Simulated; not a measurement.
Es2+, 97 electrons, occupied as [Xe] 4f14 5d10 5f11 6s1 6p6 6f1 (not the ground configuration).

Method: scalar-relativistic Kohn-Sham, r2SCAN, spin-unpolarised, spherical densities, finite nucleus; meta-GGA in the generalised Kohn-Sham scheme; Fermi nuclear charge, rms radius 5.85 fm (estimated from 0.836 A^(1/3) + 0.57 fm); computed with a radial shooting solver on a logarithmic mesh with Libxc functionals.

Energy parts (hartree):
part                       energy
total                 -33795.1683
kinetic                41070.8920
electron-nucleus      -86693.2822
Hartree                12366.6028
exchange-correlation    -539.3809

Orbitals (lengths in bohr, moments of r in powers of bohr; r(90%) holds 90 % of the orbital's charge):
| orbital | occ. | eigenvalue (hartree) | r(90%) | <r^4> |
|---|---|---|---|---|
| 1s | 2 | -5114.075 | 0.0228 | 1.313e-07 |
| 2s | 2 | -986.3220 | 0.0802 | 0.00001729 |
| 2p | 6 | -796.5842 | 0.0799 | 0.00001709 |
| 3s | 2 | -255.9953 | 0.194 | 0.0006068 |
| 3p | 6 | -204.0562 | 0.207 | 0.0007704 |
| 3d | 10 | -163.8608 | 0.195 | 0.0006029 |
| 4s | 2 | -68.87945 | 0.406 | 0.01179 |
| 4p | 6 | -51.91868 | 0.445 | 0.01702 |
| 4d | 10 | -36.52677 | 0.471 | 0.02100 |
| 4f | 14 | -20.88544 | 0.476 | 0.02169 |
| 5s | 2 | -16.45321 | 0.817 | 0.1970 |
| 5p | 6 | -11.06837 | 0.931 | 0.3314 |
| 5d | 10 | -5.81849 | 1.10 | 0.6408 |
| 6s | 1 | -3.04171 | 1.81 | 4.663 |
| 6p | 6 | -1.76026 | 2.26 | 11.39 |
| 5f | 11 | -1.03670 | 1.75 | 4.381 |
| 7s | 0 | -0.69416 | 4.45 | 169.0 |
| 6d | 0 | -0.66992 | 3.57 | 68.86 |
| 7p | 0 | -0.46669 | 5.86 | 506.2 |
| 6f | 1 | -0.21973 | 8.68 | 2370 |

The highest occupied level is 6f at -5.979 eV. The configuration is held as typed, so some empty levels lie below it. Summed over all electrons, <r^2> = 88.97 bohr^2, which gives a Langevin (diamagnetic) susceptibility term of -70.5 x 10^-6 cm^3/mol.

Time and hardware: the calculation behind this took 0.27 s on one thread (processor not recorded).
